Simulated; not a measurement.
Reactions of `[CH3][Ga]([CH3])[NH2]`.

Isolated molecules relaxed with PBE0-D4/def2-TZVP; ΔE leaves out vibrations. CCSD(T)/CBS is the MP2 limit (def2-TZVPP, def2-QZVPP) plus CCSD(T) − MP2 in def2-TZVPP, frozen cores. This one scheme is used for every species. DFT in def2-TZVPP. Elements past krypton have def2 core potentials. For Br, Ga, Ge, Mg, Sn outer-core shells are correlated without core-valence functions, which leaves a few kJ/mol of doubt a bond. Scalar relativity is left out up to krypton. One conformer a species, not always the lowest.

```json
{"reaction": "`[CH3][Ga]([CH3])[NH2]` + `C=NB[SiH3]` → `C=NB(C)[SiH3]` + `[CH3][GaH][NH2]`", "B2PLYP (kcal/mol)": "-1.4", "r2SCAN-D4 (kcal/mol)": "-2.2", "HF/CBS(def2) (kcal/mol)": "-2.6", "PBE0-D4 (kcal/mol)": "-2.4"}
{"reaction": "`[CH3][Ga]([CH3])[NH2]` + `C[O][Sn]([OH])([Cl])[Cl]` → `C[O][Ga]([CH3])[NH2]` + `[CH3][Sn]([OH])([Cl])[Cl]`", "B2PLYP (kcal/mol)": "-13.8", "r2SCAN-D4 (kcal/mol)": "-13.3", "HF/CBS(def2) (kcal/mol)": "-14.9", "PBE0-D4 (kcal/mol)": "-13.7"}
{"reaction": "`[CH3][Ga]([CH3])[NH2]` + `BBCl` → `[CH3][Ga]([CH3])[BH]Cl` + `BN`", "B2PLYP (kcal/mol)": "-21.0", "r2SCAN-D4 (kcal/mol)": "-21.0", "HF/CBS(def2) (kcal/mol)": "-17.8", "PBE0-D4 (kcal/mol)": "-22.2"}
{"reaction": "`[CH3][Ga]([CH3])[NH2]` + `N[SiH2][SiH3]` → `CN[SiH2][SiH3]` + `[CH3][GaH][NH2]`", "B2PLYP (kcal/mol)": "17.4", "r2SCAN-D4 (kcal/mol)": "17.2", "HF/CBS(def2) (kcal/mol)": "15.2", "PBE0-D4 (kcal/mol)": "16.6"}
{"reaction": "`[CH3][Ga]([CH3])[NH2]` + `O[SiH](Cl)[GeH3]` → `CO[SiH](Cl)[GeH3]` + `[CH3][GaH][NH2]`", "B2PLYP (kcal/mol)": "21.8", "r2SCAN-D4 (kcal/mol)": "21.9", "HF/CBS(def2) (kcal/mol)": "18.0", "PBE0-D4 (kcal/mol)": "21.8"}
{"reaction": "`[CH3][Ga]([CH3])[NH2]` + `CB(N)[SiH3]` → `CNB(C)[SiH3]` + `[CH3][GaH][NH2]`", "B2PLYP (kcal/mol)": "16.0", "r2SCAN-D4 (kcal/mol)": "15.9", "HF/CBS(def2) (kcal/mol)": "14.6", "PBE0-D4 (kcal/mol)": "15.2"}
{"reaction": "`[CH3][Ga]([CH3])[NH2]` + `N[SiH](Br)CF` → `[CH3][Ga]([NH2])[CH2]F` + `C[SiH](N)Br`", "B2PLYP (kcal/mol)": "-1.4", "r2SCAN-D4 (kcal/mol)": "-1.5", "HF/CBS(def2) (kcal/mol)": "-1.7", "PBE0-D4 (kcal/mol)": "-1.5"}
{"reaction": "`[CH3][Ga]([CH3])[NH2]` + `[CH3][Ga]([CH3])[O][SiH3]` → `[CH3][Ga]([CH3])[O][Ga]([CH3])[CH3]` + `N[SiH3]`", "B2PLYP (kcal/mol)": "8.7", "r2SCAN-D4 (kcal/mol)": "8.7", "HF/CBS(def2) (kcal/mol)": "11.4", "PBE0-D4 (kcal/mol)": "8.5"}
{"reaction": "`[CH3][Ga]([CH3])[NH2]` + `[NH2][Mg][F]` → `[CH3][Ga]([CH3])[F]` + `[NH2][Mg][NH2]`", "B2PLYP (kcal/mol)": "14.5", "r2SCAN-D4 (kcal/mol)": "14.4", "HF/CBS(def2) (kcal/mol)": "14.2", "PBE0-D4 (kcal/mol)": "15.0"}
{"reaction": "`[CH3][Ga]([CH3])[NH2]` + `O=CC(F)S` → `[CH3][Ga]([CH3])[CH]=O` + `NC(F)S`", "B2PLYP (kcal/mol)": "24.2", "r2SCAN-D4 (kcal/mol)": "23.6", "HF/CBS(def2) (kcal/mol)": "23.8", "PBE0-D4 (kcal/mol)": "22.7"}
```

(1) Give the CCSD(T)/CBS values in the same order. (Estimate.)

Largest T1 diagnostic: 0.017, for `C=NB[SiH3]`.

Answers

(1) Computed: -0.8, -12.8, -20.2, 18.5, 23.3, 16.7, -1.3, 9.3, 16.4, 25.6 kcal/mol.

Wall-clock times of runs on species here (5 to 19 atoms): PBE0-D4/def2-TZVPP single point (28 runs), 0.6 to 13 s each on 2 to 5 threads, plus one NVIDIA H100 GPU for 4 of the runs; r2SCAN-D4/def2-TZVPP single point (28 runs), 1.1 to 14 s each on 2 to 5 threads, plus one NVIDIA H100 GPU for 4 of the runs; MP2/def2-QZVPP single point (25 runs), 4.4 to 39 s each on 2 to 5 threads, plus one NVIDIA H100 GPU for 5 of the runs; PBE0-D4/def2-TZVP relaxation (28 runs), 3.3 s to 4.9 min each on 2 to 5 threads, plus one NVIDIA H100 GPU for 5 of the runs; CCSD(T)/def2-TZVPP single point (28 runs), 2.1 s to 17 min each on 2 to 5 threads, plus one NVIDIA H100 GPU for 6 of the runs; PBE0-D4/def2-TZVP vibrational analysis (19 runs), 9 s to 4.3 min each on 2 to 4 threads, plus one NVIDIA H100 GPU for 2 of the runs. They ran on various AMD EPYC, Arm Neoverse and Intel Xeon processors (where recorded). Some hosts and some GPUs were shared, and the program was a development build.
